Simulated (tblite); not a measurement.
Species: C₃H₁₀GeS.
Atom-mapped SMILES: `[CH3:1][CH2:2][GeH2:3][S:4][CH3:5]` (hydrogens: H6, H7, H8 on C1; H9, H10 on C2; H11, H12 on Ge3; H13, H14, H15 on C5)

Computed with GFN2-xTB (tblite), gas phase: L-BFGS steps from a force-field or distance-geometry start until the largest atomic force falls under 0.01 eV/Å.

Step 40: E = -454.3814 eV
```
atom  x, y, z in Å  |  force x, y, z in eV/Å
C1     -2.7177   -0.1488   -0.1884   -0.016   0.029  -0.005
C2     -1.3998   -0.1712    0.5682    0.056   0.020   0.027
Ge3     0.1661    0.1217   -0.6262    0.184  -0.046   0.036
S4      1.6889   -1.4197   -0.0901   -0.084   0.026  -0.052
C5      3.1282   -0.3831    0.3262    0.067   0.047   0.010
H6     -2.8907    0.8515   -0.5929   -0.087  -0.181   0.026
H7     -3.5450   -0.4250    0.4677    0.041   0.093  -0.086
H8     -2.6812   -0.8583   -1.0175   -0.070   0.088   0.066
H9     -1.3789    0.5997    1.3410   -0.083   0.000  -0.012
H10    -1.2595   -1.1267    1.0791   -0.043  -0.010  -0.087
H11     0.8225    1.4794   -0.4226    0.010  -0.016   0.011
H12    -0.1663    0.0726   -2.1087   -0.049  -0.048   0.075
H13     3.6511   -0.1041   -0.5823    0.038  -0.005  -0.011
H14     2.8130    0.5026    0.8681   -0.009   0.002   0.019
H15     3.7648   -0.9938    0.9567    0.045   0.001  -0.017
```

Step 41: E = -454.3841 eV
```
atom  x, y, z in Å  |  force x, y, z in eV/Å
C1     -2.7189   -0.1484   -0.1881    0.041  -0.004   0.014
C2     -1.4008   -0.1673    0.5683    0.048   0.012   0.014
Ge3     0.1660    0.1220   -0.6246    0.196  -0.036   0.020
S4      1.6915   -1.4196   -0.0947   -0.070   0.042  -0.043
C5      3.1315   -0.3834    0.3266    0.053   0.032   0.005
H6     -2.9013    0.8472   -0.5879   -0.086  -0.036  -0.006
H7     -3.5405   -0.4323    0.4657   -0.052   0.061  -0.007
H8     -2.6832   -0.8498   -1.0204   -0.041   0.004   0.005
H9     -1.3852    0.6031    1.3412   -0.067   0.008  -0.008
H10    -1.2596   -1.1224    1.0787   -0.043  -0.021  -0.073
H11     0.8239    1.4797   -0.4258    0.009  -0.017   0.012
H12    -0.1672    0.0677   -2.1069   -0.050  -0.044   0.078
H13     3.6583   -0.1055   -0.5802    0.023   0.003  -0.007
H14     2.8147    0.5014    0.8691   -0.002  -0.003   0.008
H15     3.7665   -0.9957    0.9573    0.040   0.000  -0.010
```

Step 42: E = -454.3875 eV
```
atom  x, y, z in Å  |  force x, y, z in eV/Å
C1     -2.7217   -0.1455   -0.1886    0.041  -0.023   0.015
C2     -1.4045   -0.1690    0.5693    0.024   0.003  -0.016
Ge3     0.1658    0.1187   -0.6190    0.198  -0.006  -0.009
S4      1.6985   -1.4185   -0.1009   -0.027   0.060  -0.022
C5      3.1398   -0.3806    0.3246    0.021   0.004   0.002
H6     -2.8969    0.8423   -0.6057   -0.076   0.046   0.003
H7     -3.5439   -0.4105    0.4702   -0.090   0.047   0.016
H8     -2.6986   -0.8555   -1.0117   -0.013  -0.057  -0.023
H9     -1.3961    0.5957    1.3471   -0.031   0.025  -0.009
H10    -1.2668   -1.1270    1.0732   -0.044  -0.044  -0.051
H11     0.8163    1.4799   -0.4197    0.015  -0.019   0.012
H12    -0.1609    0.0627   -2.1040   -0.058  -0.040   0.097
H13     3.6691   -0.1008   -0.5805   -0.005   0.017  -0.001
H14     2.8195    0.5004    0.8725    0.017  -0.015  -0.015
H15     3.7760   -0.9956    0.9515    0.027   0.000   0.002
```

Problem. Estimate the geometry and energy of step 43. (The exact step hangs on the optimiser's Hessian estimate; all steps are aligned on step 42, rigid shifts and turns removed.)

Solution. E = -454.3907 eV, largest force 0.130 eV/Å
```
atom  x, y, z in Å  |  force x, y, z in eV/Å
C1     -2.7247   -0.1417   -0.1895   -0.011  -0.024  -0.012
C2     -1.4084   -0.1734    0.5699   -0.003  -0.008  -0.045
Ge3     0.1691    0.1139   -0.6126    0.119   0.035  -0.018
S4      1.7065   -1.4161   -0.1070    0.046   0.049   0.008
C5      3.1497   -0.3765    0.3218   -0.008  -0.028  -0.001
H6     -2.8859    0.8379   -0.6327   -0.051   0.050   0.036
H7     -3.5521   -0.3751    0.4769   -0.058   0.047  -0.010
H8     -2.7194   -0.8691   -0.9979    0.006  -0.066  -0.003
H9     -1.4081    0.5839    1.3551    0.014   0.029  -0.025
H10    -1.2774   -1.1364    1.0650   -0.040  -0.053  -0.030
H11     0.8055    1.4798   -0.4089    0.034  -0.009   0.010
H12    -0.1529    0.0578   -2.0993   -0.062  -0.035   0.109
H13     3.6794   -0.0931   -0.5821   -0.031   0.030   0.003
H14     2.8254    0.4992    0.8762    0.035  -0.018  -0.031
H15     3.7888   -0.9944    0.9432    0.011   0.001   0.010
```

The energy changes by -0.0032 eV. The first-order estimate −F·Δx gives -0.0046 eV and the mean of the old and new forces, exact on a quadratic surface, -0.0032 eV. The step makes an angle of 78° with the force vector and moves no atom by more than 0.037 Å.

The cost below is that of the whole relaxation. Time: 0.68 s wall. Hardware: one thread of an Intel Xeon 6975P-C, no GPU (shared host).
